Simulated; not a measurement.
Results of a calculation; reference values are marked as such.
Am4+, 91 electrons, occupied as [Xe] 4f14 5d9 5f6 6s2 6p6 (not the ground configuration). Level of theory: scalar-relativistic Kohn-Sham, LDA (Slater exchange, Perdew-Wang correlation), spin-polarised, spherical densities, finite nucleus; open shells are filled with parallel spins first (spin-orbit coupling, left out, can overturn this in heavy ions); Fermi nuclear charge, rms radius 5.9048 fm (a radial shooting solver on a logarithmic mesh with Libxc functionals).

Normalised radial functions P(r) = r R(r), r in bohr:

```
   r/bohr * 5d down, o 6s up, + 6p up (the largest magnitude, 1.29, reaches the edge; | marks zero, & curves that meet)
 0.001694                             & o
 0.002259                             &  o
 0.003038                             &  o
 0.004052                             &  o
 0.005447                             *+ o
 0.007265                             *+ o
 0.009768                             * &
  0.01303                             |&+
  0.01752                            o|* +
  0.02336                          o  | * +
  0.03141                         o   |   &
  0.04189                         o   |  +  *
  0.05632                            o+        *
  0.07512                          +  |  o       *
    0.101                        +    |     o   *
   0.1347                          +  |  &
   0.1811                      *  o   |  +
   0.2416              *     o        |      +
   0.3222                 *         o |   +
   0.4332                       +     |   *     o
   0.5777                  +          |          o         *
   0.7768                         o+  |                          *
    1.036          o                  |          +        *
    1.393        o                    |        *          +
    1.858                o            |  *             +
    2.498                         o   *       +
    3.331                            o*  +
    4.479                             &
```

5d down: eigenvalue -155.59 eV, 2 radial nodes at r = 0.149, 0.405 bohr, <r> = 0.816 bohr, 90 % of the charge inside 1.18 bohr. 6s up: eigenvalue -94.731 eV, 5 radial nodes at r = 0.0145, 0.0601, 0.155, 0.339, 0.729 bohr, <r> = 1.34 bohr, 90 % of the charge inside 1.89 bohr. 6p up: eigenvalue -63.888 eV, 4 radial nodes at r = 0.0570, 0.162, 0.370, 0.828 bohr, <r> = 1.61 bohr, 90 % of the charge inside 2.29 bohr.

Cost: the calculation behind this needed 0.25 s (wall time) on one thread (processor not recorded).
